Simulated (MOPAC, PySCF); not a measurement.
[Au(CNH)(OH)], neutral singlet in the gas phase. 

Cartesian coordinates (Å):
```xyz
6

Au     0.0762     0.2268     0.0779
N      0.6525     3.0205     1.2295
C      0.4299     1.9381     0.8074
H      0.8425     3.9442     1.5888
O     -0.2931    -1.5705    -0.6068
H     -0.3154    -1.5524    -1.5827
```
Charge 0, spin multiplicity 1.

All levels are single points at this geometry (PBE-D3(BJ)/def2-SVP); Pople sets use spherical d functions. Orbital energies aren't observables, and empty levels follow the basis.

```tsv
level	HOMO (eV)	LUMO (eV)	gap (eV)	dipole (D)	vertical IE, Delta-SCF (eV)
B3LYP-D3(BJ)/def2-TZVP in PySCF	-6.70	-1.48	5.21	6.57	–
PBE-D3(BJ)/def2-TZVP in PySCF	-5.60	-2.11	3.48	6.00	–
TPSSh-D3(BJ)/def2-TZVP in PySCF	-6.13	-1.61	4.52	6.34	–
B3LYP/6-311+G** (LANL2DZ on Au) in PySCF	-6.71	-1.67	5.04	7.08	–
B3LYP/6-31G* (LANL2DZ on Au) in PySCF	-6.35	-1.37	4.98	6.71	8.87
B3LYP/LANL2DZ in PySCF	-6.48	-1.60	4.88	7.16	–
BP86/6-31G* (LANL2DZ on Au) in PySCF	-5.41	-2.13	3.28	6.13	–
M06-2X/6-31G* (LANL2DZ on Au) in PySCF	-8.00	-0.34	7.66	7.44	–
PBE/6-31G* (LANL2DZ on Au) in PySCF	-5.28	-2.01	3.27	6.11	8.90
SVWN5/6-31G* (LANL2DZ on Au) in PySCF	-5.53	-2.27	3.26	6.11	9.25
HF/6-31G* (LANL2DZ on Au) in PySCF	-10.10	1.57	11.67	8.22	–
PM6 in MOPAC	-9.45	-0.91	8.55	10.38	–
PM7 in MOPAC	-8.83	0.23	9.06	9.12	–
```
